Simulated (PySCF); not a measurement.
Input for PySCF:
```python
from pyscf import gto, scf, mp

mol = gto.Mole()
mol.atom = '''
    B    -0.788053    0.152930   -0.225108
    N     0.621707   -0.040988    0.055055
    H    -1.388550   -0.893044   -0.304140
    H    -1.375597    0.656645    0.703314
    H     1.374430    0.320289   -0.510347
    H     0.978033   -0.561622    0.851326
'''
mol.basis = '6-31g**'
mol.charge = 0
mol.spin = 2
mol.verbose = 4
mol.build()

mf = scf.UHF(mol)
mf.kernel()

pt = mp.MP2(mf, frozen=2)
pt.kernel()
print('E(MP2) = %.10f' % pt.e_tot)
```

Problem. What does this run give for the MP2 correlation energy, SCF-reference Mulliken (on the basis functions themselves) charges in atom order?

Solution. 
The MP2 correlation energy comes out as -0.2414 Eh. The SCF-reference Mulliken (on the basis functions themselves) charges in atom order is B1 -0.09, N2 -0.40, H3 -0.08, H4 -0.08, H5 0.33, H6 0.32.

These values belong to the triplet that the input sets (`mol.spin = 2`), an excited state of aminoborane, whose ground state is a closed-shell singlet. The SCF solution isn't shown to be the lowest triplet.
